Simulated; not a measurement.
Reactions of `[CH3][Al]([NH2])[Cl]`.

Program: an electronic-structure code. Geometries: PBE0-D4/def2-TZVP. ΔE: electronic, gas phase. CBS: MP2 limit from def2 TZ/QZ plus the TZ coupled-cluster correction, frozen cores. This one scheme is used for every species. Elements past krypton have def2 core potentials. For Ge, In, Se outer-core shells are correlated without core-valence functions, which leaves a few kJ/mol of doubt a bond. Scalar relativity is left out up to krypton. Each species was taken in one conformer, which may not be the lowest. Close contacts that the SMILES don't draw, and that count in the energies: Al···F 2.03 Å in `N[SiH](F)[CH2][AlH2]`.

**Question.** Order these by ΔE at CCSD(T)/CBS, lowest first. (Best estimate.)
A. `[CH3][Al]([NH2])[Cl]` + `[OH][GeH2][SiH](O)F` → `[NH2][Al]([F])[Cl]` + `C[SiH](O)[GeH2][OH]`
B. `[CH3][Al]([NH2])[Cl]` + `[F][In]([Cl])[SeH]` → `[NH2][Al]([Cl])[Cl]` + `[CH3][In]([F])[SeH]`
C. `[CH3][Al]([NH2])[Cl]` + `F[SiH2][CH2][AlH2]` → `[CH3][AlH][Cl]` + `N[SiH](F)[CH2][AlH2]`
D. `[CH3][Al]([NH2])[Cl]` + `[SiH3][SiH2]BS` → `[CH3][Al]([Cl])[BH]S` + `N[SiH2][SiH3]`
E. `[CH3][Al]([NH2])[Cl]` + `O=C/C=C\O` → `[CH3][Al-]1([Cl])[O]C=CC=[O+]1` + NH₃

**Answer.** E (-1.75 eV), B (-0.44 eV), A (-0.32 eV), C (+0.05 eV), D (+0.79 eV).

Largest T1 diagnostic: 0.018, for `O=C/C=C\O`.

Wall times of runs on species here: PBE0-D4/def2-TZVP vibrational analysis (12 runs), 7.5 s to 4.2 min each. They ran on 2 to 4 threads of various AMD EPYC and Arm Neoverse processors (where recorded), plus one NVIDIA H100 GPU for one of the runs. Some shared hosts and GPUs; development build.
